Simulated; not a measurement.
Ionisation ladder of lawrencium, from Lr I to Lr XXII. Each ion is in the ground configuration listed by NIST, and IE = E(next ion) - E(this ion). All-electron calculation, scalar-relativistic Kohn-Sham, PBEsol, spin-polarised, spherical densities, finite nucleus; open shells are filled with parallel spins first (spin-orbit coupling, left out, can overturn this in heavy ions); Fermi nuclear charge, rms radius 5.95 fm (estimated from 0.836 A^(1/3) + 0.57 fm). Program: a radial shooting solver on a logarithmic mesh with Libxc functionals.

species       configuration  E (hartree)  IE, Delta-SCF (eV)  -e(HOMO) (eV)     HOMO  <r> HOMO (bohr)  IE, NIST (eV)       kind  error (eV)
Lr I      [Rn] 5f14 7s2 7p1  -37483.4471               4.012          2.125    7p up             5.10           4.96       exp.      -0.948
Lr II         [Rn] 5f14 7s2  -37483.2996              14.541         11.490       7s             3.17          14.54     theory      +0.001
Lr III        [Rn] 5f14 7s1  -37482.7653              21.991         18.677    7s up             2.97          21.80     theory      +0.191
Lr IV             [Rn] 5f14  -37481.9571              46.177         37.607       5f            0.982           43.6  semi-emp.      +2.577
Lr V              [Rn] 5f13  -37480.2601              64.068         54.865  5f down            0.952             56     theory      +8.068
Lr VI             [Rn] 5f12  -37477.9057              83.112         73.361  5f down            0.927             80     theory      +3.112
Lr VII            [Rn] 5f11  -37474.8514              103.18         92.939  5f down            0.905             96     theory        +7.2
Lr VIII           [Rn] 5f10  -37471.0597              124.17         113.49  5f down            0.885            121     theory        +3.2
Lr IX              [Rn] 5f9  -37466.4967              146.00         134.92  5f down            0.867            143     theory        +3.0
Lr X               [Rn] 5f8  -37461.1313              168.61         156.72  6p down             1.28            165     theory        +3.6
Lr XI              [Rn] 5f7  -37454.9349              197.94         175.83  6p down             1.26            197     theory        +0.9
Lr XII             [Rn] 5f6  -37447.6606              222.47         196.02  6p down             1.23            216     theory        +6.5
Lr XIII            [Rn] 5f5  -37439.4852              247.67         216.75  6p down             1.21            244     theory        +3.7
Lr XIV             [Rn] 5f4  -37430.3835              170.98         237.99  6p down             1.19            269     theory       -98.0
Lr XV          [Hg] 5f8 6p1  -37424.1000              258.70         249.84    6p up             1.19            290     theory       -31.3
Lr XVI             [Hg] 5f8  -37414.5928              291.77         278.87  5f down            0.806            322     theory       -30.2
Lr XVII            [Hg] 5f7  -37403.8707              324.99         311.54    5f up            0.792            344     theory       -19.0
Lr XVIII           [Hg] 5f6  -37391.9273              352.42         338.68    5f up            0.779            374     theory       -21.6
Lr XIX             [Hg] 5f5  -37378.9760              380.44         366.42    5f up            0.768            403     theory       -22.6
Lr XX              [Hg] 5f4  -37364.9949              409.03         394.74    5f up            0.757            431     theory       -22.0
Lr XXI             [Hg] 5f3  -37349.9631              438.17         423.61    5f up            0.746            459     theory       -20.8
Lr XXII            [Hg] 5f2  -37333.8606              467.84         453.03    5f up            0.736            487     theory       -19.2

Reference values: NIST Atomic Spectra Database (exp. = measured, semi-emp. = semi-empirical, theory = theoretical value adopted there). The ionisation energy per charge of the ion left behind rises most, in proportion, at Lr II ([Rn] 5f14 7s2), from 4.012 to 7.271 eV. Open shells are spherical and high-spin; term and fine-structure splittings are not resolved. Spin-orbit splitting is averaged out at the scalar-relativistic level. Where the value falls from one ion to the next, the NIST configurations are not the lowest of this model.

Cost: 23 timed runs behind this needed 0.29 to 0.36 s of wall time each (median 0.32 s), on one thread (processor not recorded).
